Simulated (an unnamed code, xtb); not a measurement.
# C5H9BClN: which of two isomers lies lower

We compare X, `C=CC[B@H-](Cl)[N+]#CC`, a singlet, with Y, `C=C(Cl)[C@@H]1BNCC1`, a singlet. Both are isolated molecules in the gas phase, relaxed with PBE-D3(BJ)/def2-SVP; each stands in its lowest conformer found.

Which of the two would you expect CCSD(T)/def2-SVP + ΔMP2/def2-TZVPP electronic energies to favour?

Structure Y; the calculation gives E(Y) − E(X) = −27.2 kJ/mol.

Level by level:

| level | geometry | E(Y) − E(X) (kJ/mol) | departure from the last row (kJ/mol) | job, with rough time for the two |
| --- | --- | --- | --- | --- |
| PBE-D3(BJ)/def2-SVP | PBE-D3(BJ)/def2-SVP | −36.5 | −9.3 | optimisation, 1.7 min |
| HF/def2-SVP | PBE-D3(BJ)/def2-SVP | −22.5 | +4.7 | part of the CCSD(T) run |
| MP2/def2-SVP | PBE-D3(BJ)/def2-SVP | −15.9 | +11.3 | part of the CCSD(T) run |
| CCSD(T)/def2-SVP | PBE-D3(BJ)/def2-SVP | −25.2 | +2.0 | single point |
| CCSD(T)/def2-SVP + ΔMP2/def2-TZVPP | PBE-D3(BJ)/def2-SVP | −27.2 |  | single point, 3.8 min |

As drawn, Y has 1 C–Cl, 1 C–C, 1 C–N, 1 N–H in place of 1 B–Cl, 1 C≡N, 1 C–H. Structure X has no ring, Y a 5-membered ring.

The levels shown agree on the order. The largest departure from CCSD(T)/def2-SVP + ΔMP2/def2-TZVPP is that of MP2/def2-SVP, 11.3 kJ/mol. Levels run at GFN2-xTB geometries aren't shown. The last row adds to CCSD(T) the change of the MP2 difference between the two basis sets, here −2.0 kJ/mol.

With thermal terms from frequencies at re-optimised GFN2-xTB minima (ideal gas, soft modes damped towards free rotors, one conformer each, 298.15 K, 1 atm): on the last row, ΔE + ΔZPE = −12.4, ΔH = −19.0, ΔG = −2.9 kJ/mol.

The correlated steps freeze 12 core orbitals. Run with the unnamed code, xtb 6.7.1; the last row on 2 threads of Intel(R) Xeon(R) Processor @ 2.70GHz on a shared host.

Wall times with 17 atoms in the input: unnamed code (10 runs), 0.73 to 84 s each. They ran on 2 threads of Intel Xeon at 2.7 GHz. Each time covers all that its run computed. The machines were shared with other jobs. The unnamed code was a development build.
